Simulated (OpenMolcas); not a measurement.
## Cm4+ in a point-charge field

Cm4+ among 8 point charges of -1 e arranged as a cube (Oh), 3.24 Å from the ion.
```
   1.8706    1.8706    1.8706  -1.00
   1.8706    1.8706   -1.8706  -1.00
   1.8706   -1.8706    1.8706  -1.00
   1.8706   -1.8706   -1.8706  -1.00
  -1.8706    1.8706    1.8706  -1.00
  -1.8706    1.8706   -1.8706  -1.00
  -1.8706   -1.8706    1.8706  -1.00
  -1.8706   -1.8706   -1.8706  -1.00
```

```
Program             : OpenMolcas 26.06
Method              : CASSCF
Basis               : ANO-RCC-VDZP [8s7p5d3f1g]
Scalar Hamiltonian  : DKH2, point nucleus
Active space        : 6 electrons in 7 orbitals (5f)
State averaging     : 2S+1 = 7 even, 7 roots; 2S+1 = 5 even, 105 roots kept (CI in the orbitals of an earlier block, 91 in the spin-orbit step); 2S+1 = 3 even, 141 roots kept (CI in the orbitals of an earlier block, 72 in the spin-orbit step); 2S+1 = 1 even, 26 roots kept (CI in the orbitals of an earlier block, 0 in the spin-orbit step)
Spin-orbit coupling : RASSI with atomic mean-field integrals over the reference wave functions
```

The lowest spin-free states (labels of O, the rotations of Oh), above the lowest:

| State | Degeneracy | E (cm-1) | Free-ion L (%) |
| --- | --- | --- | --- |
| 7A2 | 1 | 0.0 | F (100) |
| 7T2 | 3 | 111.9 | F (100) |
| 7T1 | 3 | 165.9 | F (100) |
| 5E | 2 | 20177 | D (100) |
| 5T2 | 3 | 20212 | D (100) |
| 5A1 | 1 | 22545 | L (100) |
| 5T1 | 3 | 22547 | L (100) |
| 5E | 2 | 22549 | L (100) |
| 5T2 | 3 | 22639 | L (100) |
| 5T1 | 3 | 22658 | L (100) |
| 5E | 2 | 22686 | L (100) |
| 5T2 | 3 | 22693 | L (100) |
| 5T2 | 3 | 23751 | G (100) |
| 5E | 2 | 23788 | G (100) |
| 5T1 | 3 | 23809 | G (100) |
| 5A1 | 1 | 23838 | G (100) |
| 5T1 | 3 | 27018 | H (100) |
| 5E | 2 | 27029 | H (100) |
| 5T2 | 3 | 27109 | H (100) |
| 5T1 | 3 | 27125 | H (100) |

The lowest levels with spin-orbit coupling:

```json
{"E (cm-1)": "0.0", "Degeneracy": "1", "Label": "A1", "2S+1": "7 (56 %)", "J": "0.00", "|mJ| (%)": "0 (100)"}
{"E (cm-1)": "2790", "Degeneracy": "3", "Label": "T1", "2S+1": "7 (68 %)", "J": "1.00", "|mJ| (%)": "1 (67)"}
{"E (cm-1)": "6340", "Degeneracy": "3", "Label": "T2", "2S+1": "7 (83 %)", "J": "2.00", "|mJ| (%)": "1 (67)"}
{"E (cm-1)": "6395", "Degeneracy": "2", "Label": "E", "2S+1": "7 (83 %)", "J": "2.00", "|mJ| (%)": "2 (50)"}
{"E (cm-1)": "9452", "Degeneracy": "3", "Label": "T2", "2S+1": "7 (89 %)", "J": "3.00", "|mJ| (%)": "1 (42)"}
{"E (cm-1)": "9491", "Degeneracy": "3", "Label": "T1", "2S+1": "7 (90 %)", "J": "3.00", "|mJ| (%)": "3 (42)"}
{"E (cm-1)": "9516", "Degeneracy": "1", "Label": "A2", "2S+1": "7 (90 %)", "J": "3.00", "|mJ| (%)": "2 (100)"}
{"E (cm-1)": "12013", "Degeneracy": "1", "Label": "A1", "2S+1": "7 (90 %)", "J": "4.00", "|mJ| (%)": "0 (58)"}
{"E (cm-1)": "12022", "Degeneracy": "3", "Label": "T2", "2S+1": "7 (89 %)", "J": "4.00", "|mJ| (%)": "3 (58)"}
{"E (cm-1)": "12041", "Degeneracy": "3", "Label": "T1", "2S+1": "7 (90 %)", "J": "4.00", "|mJ| (%)": "1 (58)"}
{"E (cm-1)": "12061", "Degeneracy": "2", "Label": "E", "2S+1": "7 (90 %)", "J": "4.00", "|mJ| (%)": "2 (50)"}
{"E (cm-1)": "14194", "Degeneracy": "3", "Label": "T1", "2S+1": "7 (85 %)", "J": "5.00", "|mJ| (%)": "5 (35)"}
{"E (cm-1)": "14197", "Degeneracy": "3", "Label": "T2", "2S+1": "7 (85 %)", "J": "5.00", "|mJ| (%)": "2 (33)"}
{"E (cm-1)": "14237", "Degeneracy": "2", "Label": "E", "2S+1": "7 (85 %)", "J": "5.00", "|mJ| (%)": "2 (50)"}
{"E (cm-1)": "14241", "Degeneracy": "3", "Label": "T1", "2S+1": "7 (85 %)", "J": "5.00", "|mJ| (%)": "3 (56)"}
{"E (cm-1)": "15740", "Degeneracy": "1", "Label": "A1", "2S+1": "7 (76 %)", "J": "6.00", "|mJ| (%)": "4 (87)"}
{"E (cm-1)": "15741", "Degeneracy": "3", "Label": "T1", "2S+1": "7 (76 %)", "J": "6.00", "|mJ| (%)": "4 (33)"}
{"E (cm-1)": "15742", "Degeneracy": "3", "Label": "T2", "2S+1": "7 (76 %)", "J": "6.00", "|mJ| (%)": "5 (42)"}
{"E (cm-1)": "15763", "Degeneracy": "1", "Label": "A2", "2S+1": "7 (76 %)", "J": "6.00", "|mJ| (%)": "2 (69)"}
{"E (cm-1)": "15766", "Degeneracy": "3", "Label": "T2", "2S+1": "7 (76 %)", "J": "6.00", "|mJ| (%)": "1 (53)"}
```

Powder χT (cm3 K/mol): 0.00112 at 2 K, 0.00561 at 10 K, 0.028 at 50 K, 0.0561 at 100 K, 0.112 at 200 K, 0.168 at 300 K. The effective moment at 300 K is 2.828 √(χT) = 1.16 μB.

Hund's rules give f6 a J = 0 ground level with no moment of its own; the computed χT of 0.168 cm3 K/mol at 300 K comes from higher levels.

High states are left out of the spin-orbit mixing, so the order of close 5f levels may be wrong. Point charges carry no covalency, so the field is a model and not that of real ligands. The first state left out of the spin-orbit step lies near 40000 cm-1 above the lowest spin-free state of the reference (among the parities and spins computed), and the lists stop at four fifths of that energy or lower. No measured value stands beside these numbers.

Timing: the OpenMolcas run behind this took 81 s of wall time on one thread (processor not recorded). Launch command: `OMP_NUM_THREADS=1 MOLCAS_MEM=2252 MOLCAS_PROJECT=a pymolcas a.inp > a.log`.
